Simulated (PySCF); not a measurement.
Compound: In(TeMe2)Et3, C8H21InTe.
Structure used (PBE0-D3(BJ)/def2-SVP), in Å, numbered top down from 1:
```
atom  x, y, z in Å
In1   -0.189    0.288   -0.822
Te2   -0.952   -0.526    2.023
C3     0.732    0.406    2.975
C4    -0.012   -2.446    1.827
H5     1.612    0.295    2.329
H6     0.899   -0.049    3.958
H7     0.490    1.471    3.089
H8     0.962   -2.315    1.339
H9     0.100   -2.909    2.815
H10   -0.662   -3.062    1.192
C11    1.998    0.148   -0.550
C12    2.747   -0.031   -1.867
H13    2.219   -0.698    0.125
H14    2.349    1.056   -0.030
H15    3.841   -0.113   -1.730
H16    2.426   -0.941   -2.402
H17    2.579    0.815   -2.554
C18   -1.104    2.287   -0.797
C19   -0.718    3.136    0.407
H20   -2.199    2.176   -0.859
H21   -0.800    2.791   -1.731
H22   -1.132    4.160    0.361
H23   -1.086    2.699    1.352
H24    0.375    3.238    0.511
C25   -1.206   -1.413   -1.783
C26   -2.615   -1.686   -1.272
H27   -0.568   -2.306   -1.672
H28   -1.236   -1.199   -2.865
H29   -3.112   -2.519   -1.803
H30   -2.629   -1.956   -0.200
H31   -3.271   -0.806   -1.376
```

The closed-shell ground state was solved at several levels (PySCF, density fitting, gas phase). Atoms past krypton carry effective core potentials; spin–orbit coupling is left out.

| level | basis functions | HOMO (eV) | LUMO (eV) | gap (eV) | dipole (D) |
| --- | --- | --- | --- | --- | --- |
| PBE0/pcSseg-1 (def2-TZVP on In, def2-TZVP on Te) | 341 | -6.02 | -0.97 | 5.05 | 3.22 |
| B3LYP/def2-SVPD | 395 | -5.85 | -1.23 | 4.62 | 3.13 |

Q: Estimate the row for wB97X-D/pcSseg-1 (def2-TZVP on In, def2-TZVP on Te), a basis of 341 functions; the other rows only guide the guess.

A: HOMO -7.82 eV, LUMO 0.75 eV, gap 8.57 eV, dipole 3.18 D.

Q: Over all these levels, which gives the widest orbital gap and which the narrowest?

A: wB97X-D/pcSseg-1 (def2-TZVP on In, def2-TZVP on Te) (range-separated hybrid) has the widest, 8.57 eV, and B3LYP/def2-SVPD (global hybrid, 20 % exact exchange) the narrowest, 4.62 eV. Functional and basis both differ between the two, so the spread mixes both effects.

Q: How far do the dipole and the HOMO energy spread over the levels?

A: The dipole runs from 3.13 to 3.22 D (mean 3.18 D) and the HOMO from -7.82 to -5.85 eV.

One conformer stands for the species.

Cost: 3 timed runs behind this (inputs of 31 atoms) took 61 to 91 s of wall time each, on 2 threads of AMD EPYC 9R45. For example: TDDFT B3LYP/def2-SVPD, 91 s. The hosts were shared, so the times are rough.
